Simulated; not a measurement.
Spin states of [HfCl4]+, started from a rough parent molecule geometry. Each multiplicity (2, 4) was relaxed separately from this start (or a copy with other small noise):

```xyz
5

Hf     0.0342     0.0282    -0.0037
Cl     1.7630    -0.6089    -1.2051
Cl     0.6626     0.5023     2.0950
Cl    -1.0043     1.8073    -0.9000
Cl    -1.4555    -1.7289     0.0138
```

Charge 1. Energies are electronic, without zero-point terms. Only these multiplicities were tried. The multiplicity alone is fixed; the spatial state is the one that the search reached.

Q: Which multiplicity is lowest with PBE/def2-TZVP with def2 ECPs (unrestricted), and by how much?

A: Doublet < quartet. The doublet lies lowest; the quartet follows 88.6 kcal/mol above it.

```
state    ΔE (kcal/mol)  <S²>  point group                                                                                                   bonding                                                                Hessian
-------  -------------  ----  -----------  --------------------------------------------------------------------------------------------------------  ---------------------------------------------------------------------
doublet            0.0  0.75          D2d                                                                                   same bonds, tetrahedral                                                                minimum
quartet           88.6  3.76          C2v  same bonds, four-coordinate with largest angles of 164° and 164°, with two short Cl···Cl contacts of 2.74 Å  very flat minimum (lowest mode 14 cm⁻¹; its symmetry is not resolved)
```

- doublet: distances Hf1–Cl2 2.341 Å, Hf1–Cl3 2.341 Å, Hf1–Cl4 2.341 Å, Hf1–Cl5 2.341 Å; angles at Hf1 108, 108, 108, 108, 113, 113°.
- quartet: distances Hf1–Cl2 2.437 Å, Hf1–Cl3 2.442 Å, Hf1–Cl4 2.442 Å, Hf1–Cl5 2.437 Å; angles at Hf1 68, 68, 96, 128, 164, 164°.

Spin–orbit coupling is left out, which matters for heavy atoms.
